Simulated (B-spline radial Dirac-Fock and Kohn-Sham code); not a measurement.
**Relativistic shifts of the levels of Pu⁶³⁺**

System: Pu⁶³⁺ in the configuration [Ar] 3d10 4s2 4p1.

Both columns are ΔSCF binding energies of the configuration average from a radial finite-basis atomic code: non-relativistic Hartree-Fock with a point nucleus, and Dirac-Fock with a finite nucleus and the Coulomb interaction alone, averaged over the two j levels with weights 2j+1.

| shell | Hartree-Fock (eV) | Dirac-Fock (eV) | shift (eV) | shift (%) |
| --- | --- | --- | --- | --- |
| 1s | 109571.9 | 126597.4 | +17025.47 | +15.54 |
| 2s | 22376.9 | 27166.1 | +4789.24 | +21.40 |
| 2p | 21776.9 | 23482.8 | +1705.88 | +7.83 |
| 3s | 8353.2 | 9687.5 | +1334.25 | +15.97 |
| 3p | 8069.3 | 8623.4 | +554.06 | +6.87 |
| 3d | 7565.4 | 7599.7 | +34.38 | +0.45 |
| 4s | 4244.0 | 4739.6 | +495.60 | +11.68 |
| 4p | 4131.3 | 4353.5 | +222.22 | +5.38 |

Relativity binds 1s, 2s, 2p, 3s, 3p, 3d, 4s, 4p more strongly, among those listed most of all 2s in relative terms.

Values without a named source are computed, but for edge energies of neutral atoms, which are taken from tables.
